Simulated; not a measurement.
Trial structure: OsF6 (intended: SMILES [F][Os]([F])([F])([F])([F])[F]), positions of Os1 and F5 exchanged.

```xyz
7

Os    -0.8882    -1.5740    -0.2121
F      1.1042    -0.4419    -1.3779
F     -1.1039     0.4383     1.3829
F     -1.1442     0.8032    -1.1714
F     -0.0015     0.0030    -0.0005
F      0.8953     1.5744     0.2096
F      1.1381    -0.8030     1.1694
```
Charge 0, spin multiplicity 3.

Problem. Where does a relaxation with PBE-D3(BJ)/def2-TZVP with def2 ECPs, unrestricted take it?

Solution. After 25 energy evaluations the energy has fallen by 17.01 eV and it ends as a complex of F5Os + F (closest contact F5···F6 2.1 Å). Against the start: Newly counted as bonds: Os1–F2 (2.57 → 1.84 Å), Os1–F3 (2.58 → 1.86 Å), Os1–F4 (2.58 → 1.88 Å), Os1–F7 (2.57 → 1.88 Å). The end point (Cs): minimum of the loosely bound pieces.

Final geometry:
```xyz
7

Os    -0.4098    -0.3628     0.1544
F      0.8630    -0.7016    -1.1248
F     -1.7534    -1.5343     0.6738
F     -1.6169     0.3570    -1.0943
F      0.3088     1.3270     0.4544
F      1.9607     1.9878    -0.6010
F      0.6474    -1.0730     1.5374
```

Another start of this set ends 3.59 eV lower at this level (the intended structure, SMILES [F][Os]([F])([F])([F])([F])[F]; D3d). <S²> is 2.71 against 2.00 for a pure state, so the energy is that of a mixture of spin states. Spin–orbit coupling is left out, which matters for heavy atoms. The multiplicity was held at 3; other spin states were not compared, and one may lie lower. Which piece holds the spin is not read from the run. Distances between the pieces and their soft modes are only loosely converged. Bonds are judged by distance (1.2 times the sum of covalent radii, 1.32 for bridging hydrogen, 1.5 where pieces are held stiffly; atoms across a flat four-ring of two O, N, S or halogen bridges, and doubly bridged s-block atoms, are not joined).
